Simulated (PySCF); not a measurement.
Here is a job for PySCF.
```python
from pyscf import gto, scf, dft

mol = gto.M(
    atom='''
Se   -0.002122    0.055731   -0.001401
H    -0.991565   -0.986707    0.017580
H     1.063712   -0.908138    0.030069
''',
    basis='6-311g**',
    charge=0,
    spin=0,
    verbose=4,
)

mf = dft.RKS(mol)
mf.xc = 'bp86'
mf.kernel()
```

Q: What does this run give for the Mulliken (on the basis functions themselves) charges in atom order, nuclear repulsion energy, number of basis functions?

A: 
```json
{
  "Mulliken (on the basis functions themselves) charges in atom order": "Se1 -0.14, H2 0.07, H3 0.07",
  "nuclear_repulsion_energy": "25.2919 Eh",
  "number_of_basis_functions": "56"
}
```
